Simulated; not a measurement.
Species: Pu III. Configuration: [Rn] 5f5 7d1 (not the ground configuration).

Calculated with a radial shooting solver on a logarithmic mesh with Libxc functionals: non-relativistic Kohn-Sham, PBE, spin-polarised, spherical densities, point nucleus; open shells are filled with parallel spins first (spin-orbit coupling, left out, can overturn this in heavy ions); relativity is left out, which matters for an element this heavy.

Energy parts (Ry):
| part | energy |
|---|---|
| total | -54023.6774 |
| kinetic | 54013.1229 |
| electron-nucleus | -128028.6848 |
| Hartree | 20892.6219 |
| exchange-correlation | -900.7375 |

Orbitals (lengths in bohr, moments of r in powers of bohr; <r^-3> diverges for s and p1/2; r(90%) holds 90 % of the orbital's charge):
orbital  occ.  eigenvalue (Ry)      <r^2>  <r^-3>       <r^4>  r(90%)
1s up       1        -7722.231  0.0003456       -   3.005e-07  0.0286
1s down     1        -7722.231  0.0003456       -   3.005e-07  0.0286
2s up       1        -1346.214   0.005298       -  0.00004687   0.103
2s down     1        -1346.210   0.005298       -  0.00004687   0.103
2p up       3        -1303.461   0.003888   30090  0.00002901  0.0914
2p down     3        -1303.459   0.003888   30090  0.00002901  0.0914
3s up       1        -342.5961    0.03182       -    0.001498   0.243
3s down     1        -342.5393    0.03182       -    0.001498   0.243
3p up       3        -321.5905    0.02900    6842    0.001296   0.235
3p down     3        -321.5385    0.02900    6843    0.001296   0.235
3d up       5        -282.3479    0.02189    1248   0.0008237   0.211
3d down     5        -282.3100    0.02189    1248   0.0008235   0.211
4s up       1        -88.34078     0.1420       -     0.02854   0.505
4s down     1        -88.32003     0.1420       -     0.02852   0.505
4p up       3        -78.57476     0.1422    1784     0.02923   0.510
4p down     3        -78.55242     0.1422    1783     0.02920   0.509
4d up       5        -60.35045     0.1404   299.5     0.03007   0.515
4d down     5        -60.32308     0.1404   299.4     0.03003   0.515
4f up       7        -35.05331     0.1307   77.93     0.02988   0.516
4f down     7        -35.00921     0.1306   77.92     0.02978   0.515
5s up       1        -20.43305     0.5951       -      0.4942    1.03
5s down     1        -20.23267     0.5924       -      0.4899    1.03
5p up       3        -16.60762     0.6473   430.9      0.5952    1.08
5p down     3        -16.39597     0.6441   434.6      0.5899    1.08
5d up       5         -9.89865     0.8010   60.53      0.9600    1.22
5d down     5         -9.66555     0.7976   61.14      0.9551    1.22
5f up       5         -2.27430      1.651   8.408       5.150    1.84
5f down     0         -2.04239      1.733   8.261       5.897    1.90
6s up       1         -4.10364      2.877       -       11.74    2.27
6s down     1         -3.94048      2.957       -       12.46    2.31
6p up       3         -3.00601      3.562   72.47       18.44    2.55
6p down     3         -2.87477      3.693   68.15       19.94    2.60
7d up       1         -0.58553      38.53   1.047        2019    8.22

The highest occupied level is 7d up at -7.967 eV. The configuration is held as typed, so some empty levels lie below it. The spin density at the nucleus is -0.271 e/bohr^3 (1s 0.003, 2s -0.284, 3s -0.777, 4s 0.225, 5s -3.663, 6s 4.224). Spin moment in Bohr magnetons: 6. Summed over all electrons, <r^2> = 92.30 bohr^2, which gives a Langevin (diamagnetic) susceptibility term of -73.1 x 10^-6 cm^3/mol. The electron density at the nucleus is 6e+05 e/bohr^3.

Time and hardware: the calculation behind this needed 0.3 s on one thread (processor not recorded).
